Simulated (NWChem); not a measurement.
|  | SMILES | formula | geometry optimised at |
|---|---|---|---|
| A | [I][TiH2][I] | TiH2I2 | PBE0/def2-SVP |
| B | [SiH3][O][Cd][SH] | CdSiH4SO | PBE0/def2-SVP |
| C | [SiH3]O[Te]S | SiH4TeSO | PBE0/def2-SVP |
| D | [O]([Be][SH])[SiH3] | BeSiH4SO | PBE0/def2-SVP |

Problem. Rank by static isotropic polarisability, lowest first, as NWChem gives it at B3LYP/def2-SVPD; def2 core potentials past Kr. Flexible species stand in one conformer each, which need not be the lowest.

Solution. D (67.6 bohr³), B (85.6 bohr³), C (95.3 bohr³), A (117.5 bohr³)
